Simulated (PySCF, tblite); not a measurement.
Isomers of C3H7NOSi, one GFN2-xTB conformer each. Single-point energies are computed at PBE0/pcSseg-1 (PySCF, gas phase, no added dispersion term), electronic only.

Question: Rank them by PBE0/pcSseg-1 energy, lowest first (kcal/mol).
A. `[NH2:1][Si@H:2]1[CH:3]=[CH:4][CH2:5][O:6]1` with H–N1–Si2–C3 -135° and 90°
B. `[CH2:1]=[N:2][C@@H:3]1[O:4][CH2:5][SiH2:6]1` with C1–N2–C3–O4 5°
C. `[CH2:1]=[N:2][CH2:3][SiH2:4][CH:5]=[O:6]` with C1–N2–C3–Si4 113°, N2–C3–Si4–C5 54°, C3–Si4–C5–O6 145°
D. `[OH:1][Si@H:2]1[CH:3]=[CH:4][CH2:5][NH:6]1` with H–O1–Si2–C3 -54°, O1–Si2–C3–C4 126°, C3–C4–C5–N6 -8°, C4–C5–N6–Si2 16°, O1–Si2–N6–C5 -138°

Answer: D (0.0), A (7.1), C (71.8), B (81.3).

As drawn, the lowest has an O–H bond, an N–H bond and an Si–O bond, which the highest lacks; the highest has a four-membered ring and a C=N bond, which the lowest lacks. GFN2-xTB itself gives, in the same order: 0.0, 5.3, 75.2, 65.7. Both levels put the same isomer lowest; measured from each level's own lowest isomer, the values differ by up to 15.6 kcal/mol (C=N[C@@H]1OC[SiH2]1: 65.7 against 81.3).

Question: Which frontier levels, dipoles and rotational constants go with these structures?

Answer: 
```json
{"SMILES": "O[Si@H]1C=CCN1", "HOMO (eV, PBE0/pcSseg-1)": "-6.87", "LUMO (eV)": "-0.05", "dipole (D)": "2.16", "A, B, C (MHz)": "5968, 2453, 1944"}
{"SMILES": "N[Si@H]1C=CCO1", "HOMO (eV, PBE0/pcSseg-1)": "-7.31", "LUMO (eV)": "0.06", "dipole (D)": "0.78", "A, B, C (MHz)": "5637, 2608, 2082"}
{"SMILES": "C=NC[SiH2]C=O", "HOMO (eV, PBE0/pcSseg-1)": "-6.75", "LUMO (eV)": "-1.39", "dipole (D)": "3.75", "A, B, C (MHz)": "6144, 1453, 1286"}
{"SMILES": "C=N[C@@H]1OC[SiH2]1", "HOMO (eV, PBE0/pcSseg-1)": "-7.15", "LUMO (eV)": "-0.41", "dipole (D)": "2.04", "A, B, C (MHz)": "5064, 2438, 1979"}
```

Question: What happens when harmonic zero-point energies from GFN2-xTB frequencies are added?

Answer: 
| SMILES | ZPE (kcal/mol) | electronic (kcal/mol) | with ZPE (kcal/mol) |
| --- | --- | --- | --- |
| O[Si@H]1C=CCN1 | 61.1 | 0.0 | 0.0 |
| N[Si@H]1C=CCO1 | 61.0 | 7.1 | 7.1 |
| C=NC[SiH2]C=O | 56.6 | 71.8 | 67.4 |
| C=N[C@@H]1OC[SiH2]1 | 58.1 | 81.3 | 78.4 |

The zero-point energies span 4.5 kcal/mol. The order is unchanged.

Wall time of the runs with 13 atoms in the input: PBE0/pcSseg-1 NMR shielding in PySCF (4 runs), 21 to 36 s each. They ran on one thread of Arm Neoverse N1 or Arm Neoverse V1. The times give a sense of scale. The hosts were shared, so the times are rough.
